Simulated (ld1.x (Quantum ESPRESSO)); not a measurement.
# Building the RRKJ potential for Np (revPBE, fully relativistic).

ld1.x (Quantum ESPRESSO) 7.5 input, shortened:

```
&input
   title='Np', zed=93., rel=2, dft='REVPBE', iswitch=3,
   config='[Rn] 5f3.5 6d1.5 7s2 7p0', rel_dist='average'
 /
 &inputp
   pseudotype=2, tm=.false., lloc=-2, rcloc=1.20,
   nlcc=.true.
 /
4
6S  1  0   2.00   0.00  2.45  2.45  0.0
6P  2  1   6.00   0.00  0.85  0.85  0.0
6D  3  2   1.50   0.00  3.80  3.80  0.0
5F  4  3   3.50   0.00  0.95  0.95  0.0
 &test
   configts(1)='5f3.5 6s2 6p6 6d1.5 7s2 7p0'
 /
```

Open shells are filled in proportion to 2j + 1 (rel_dist='average').

Occupied shells without a wave of their own: 7s. They enter only through the test configuration that unscreens the potential, and ld1.x also counts them in the model core charge.

Is a potential produced?

No. ld1.x (Quantum ESPRESSO) 7.5 stopped with "compute_phi: phi has nodes before r_c": the RRKJ expansion in Bessel functions gave a pseudo-wave with a node inside its radius. The 6p radius of 0.85 bohr lies inside the outermost node of the all-electron wave at 0.87 bohr. Before that it printed "This function has    2 nodes for 0 < r <    0.854".

The run behind this lasted 0.24 s of wall time on one thread (processor not recorded).
